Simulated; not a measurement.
Stepwise reaction of `COB(Cl)Cl` with hydrogen fluoride, as a gas-phase model of exchange steps in deposition or etching. ΔE in kJ/mol.

Calculated with an electronic-structure code (gas phase, PBE0-D4/def2-TZVP geometries, no zero-point term in ΔE). CCSD(T)/CBS is the MP2 limit (def2-TZVPP, def2-QZVPP) plus CCSD(T) − MP2 in def2-TZVPP, frozen cores. This one scheme is used for every species. Functionals use def2-TZVPP. B3LYP here is the variant with VWN-RPA as its local correlation; programs differ in this. One conformer a species, not always the lowest.

```json
{"step": "1", "reaction": "`COB(Cl)Cl` + H–F → `COB(F)Cl` + HCl", "PBE-D4": "-52.0", "B3LYP-D4": "-61.4", "ωB97M-V": "-60.6", "CCSD(T)/CBS": "-54.0"}
```

**Question.** Give the row of step 2, `COB(F)Cl` + H–F → `COB(F)F` + HCl. (An estimate is asked.)

**Answer.** The program gave:
```
step                            reaction  PBE-D4  B3LYP-D4  ωB97M-V  CCSD(T)/CBS
   2  `COB(F)Cl` + H–F → `COB(F)F` + HCl   -50.2     -60.7    -59.5        -55.4
```

**Question.** By hand: ΔE of the 2 steps together at CCSD(T)/CBS.

**Answer.** (-54.0) + (-55.4) = -109.4 kJ/mol, or -54.7 kJ/mol a step.

In ΔE the steps differ by no more than 1.4 kJ/mol. All are downhill at CCSD(T)/CBS. PBE-D4 differs from CCSD(T)/CBS by 2.0 to 5.2 kJ/mol a step. Isolated molecules leave out the surface, adducts and barriers. Largest T1 diagnostic: 0.012.

Wall-clock times of runs on species here (2 to 8 atoms): CCSD(T)/def2-QZVPP single point (2 runs), 0.75 to 0.95 s each; B3LYP-D4/def2-TZVPP single point (5 runs), 0.25 to 7 s each; MP2/def2-QZVPP single point (3 runs), 21 to 25 s each; PBE0-D4/def2-TZVP vibrational analysis (5 runs), 1.2 s to 2.5 min each. They ran on 2 threads (processor not recorded). The program was a development build.
